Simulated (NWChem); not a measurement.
```json
[
 {"": "A", "SMILES": "C(F)[SiH2]F", "formula": "CH4F2Si", "geometry optimised at": "PBE-D3(BJ)/def2-SVP"},
 {"": "B", "SMILES": "C#CC(F)([SiH3])F", "formula": "C3H4F2Si", "geometry optimised at": "PBE-D3(BJ)/def2-SVP"},
 {"": "C", "SMILES": "C(/C=C)=N\\[SiH3]", "formula": "C3H7NSi", "geometry optimised at": "PBE0/def2-SVP"},
 {"": "D", "SMILES": "COCCOC", "formula": "C4H10O2", "geometry optimised at": "PBE0/def2-SVP"}
]
```

Question: Rank by solvation free energy in water, lowest first, as NWChem gives it at PBE0/6-31G* with SMD on gas-phase geometries. Flexible species stand in one conformer each, which need not be the lowest.

Answer: D (-3.3 kcal/mol), A (-0.5 kcal/mol), C (0.2 kcal/mol), B (1.9 kcal/mol)
